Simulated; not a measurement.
Charge is removed step by step from the 6d level of Db3+, starting from [Rn] 5f14 6d2. Method: scalar-relativistic Kohn-Sham, r2SCAN, spin-unpolarised, spherical densities, finite nucleus; meta-GGA in the generalised Kohn-Sham scheme; Fermi nuclear charge, rms radius 5.96 fm (estimated from 0.836 A^(1/3) + 0.57 fm); computed with a radial shooting solver on a logarithmic mesh with Libxc functionals. At the starting occupation the eigenvalue is -27.041 eV. Estimate the energy to remove one whole electron from this level, the eigenvalue at the end, and how far E(n) bends from a straight line.

Answer. Delta-SCF 32.275 eV; final eigenvalue -37.666 eV; the deviation from the straight line is -1.328 eV at 0.5 electron removed, the largest on the grid computed. Slater's transition state (half an electron removed) gives 32.257 eV. Integrating minus the eigenvalue over the occupation (Janak's theorem) gives 32.289 eV. In this scalar-relativistic scheme the density is built from large components alone, so the theorem holds only approximately. The mean slope of the eigenvalue, de/dn, is 10.6 eV per electron. Ionisation energy of Db3+ in the NIST Atomic Spectra Database: 33 eV (theoretical).

Beside tabulated values, note that spin-unpolarised runs miss the spin-polarisation part of the exchange energy of open shells, and scalar-relativistic runs lack spin-orbit coupling.

Time and hardware: 9 timed runs behind this needed 0.16 to 0.17 s of wall time each (median 0.17 s), on one thread (processor not recorded).
